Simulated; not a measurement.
Ra V, 84 electrons, occupied as [Hg] 6p4 (the NIST ground configuration). All-electron calculation, Dirac Kohn-Sham, BLYP, spin-unpolarised, spherical densities, finite nucleus; open shells fill j = l - 1/2 first; Fermi nuclear charge, rms radius 5.7211 fm. Program: a radial shooting solver on a logarithmic mesh with Libxc functionals.

Spin-orbit splittings of the eigenvalues, e(l+1/2) - e(l-1/2), with zeta = 2 splitting/(2l+1) and mean radii in bohr:

shell  occ.  splitting (eV)  zeta (eV)  <r> j=l-1/2  <r> j=l+1/2
2p        6            3076       2051      0.04921      0.05889
3p        6           700.1      466.7       0.1480       0.1655
3d       10           145.2      58.08       0.1431       0.1484
4p        6           178.3      118.8       0.3429       0.3786
4d       10           33.12      13.25       0.3779       0.3888
4f       14           8.235      2.353       0.3850       0.3906
5p        6           39.23      26.16       0.7674       0.8484
5d       10           5.602      2.241       0.9751        1.005
6p        4               ?          ?        1.811        2.004

Estimate the 6p splitting.

Answer. 6.676 eV (zeta = 4.451 eV).

Timing: the calculation behind this needed 0.19 s on one thread (processor not recorded).
